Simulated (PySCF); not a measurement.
Compound: C5H4F2.
Atom-mapped SMILES: `[CH:1]#[C:2]/[C:3](=[CH:4]/[F:5])[CH2:6][F:7]` (hydrogens: H8 on C1; H9 on C4; H10, H11 on C6)

Torsions of this conformer, `[CH:1]#[C:2]/[C:3](=[CH:4]/[F:5])[CH2:6][F:7]`: C2–C3–C6–F7 58°.

The closed-shell ground state was solved at several levels (PySCF, density fitting, gas phase, non-relativistic). One conformer (not necessarily the lowest) at the GFN2-xTB geometry, without solvent, vibrations or thermal averaging.

```csv
level,basis functions,HOMO (eV),LUMO (eV),gap (eV),dipole (D)
PBE0/def2-SVPD,178,-7.38,-1.17,6.21,1.81
PBE0/pcSseg-1,139,-7.32,-1.06,6.26,1.85
```

(1) What might B3LYP/pcJ-1 (229 basis functions) give for the same quantities?

(2) Over all these levels, which gives the widest orbital gap and which the narrowest?

(3) How far do the dipole and the HOMO energy spread over the levels?

Results:

(1) HOMO -7.09 eV, LUMO -1.26 eV, gap 5.83 eV, dipole 1.86 D.

(2) PBE0/pcSseg-1 (global hybrid, 25 % exact exchange) has the widest, 6.26 eV, and B3LYP/pcJ-1 (global hybrid, 20 % exact exchange) the narrowest, 5.83 eV. Functional and basis both differ between the two, so the spread mixes both effects.

(3) The dipole runs from 1.81 to 1.86 D (mean 1.84 D) and the HOMO from -7.38 to -7.09 eV.

Wall time of the runs with 11 atoms in the input: PBE0/pcSseg-1 NMR shielding, 25 s; TDDFT PBE0/def2-SVPD, 37 s; B3LYP/pcJ-1 indirect spin-spin coupling, 67 s. They ran on one thread of Arm Neoverse N1. Each time covers all that its run computed. The hosts were shared, so the times are rough.
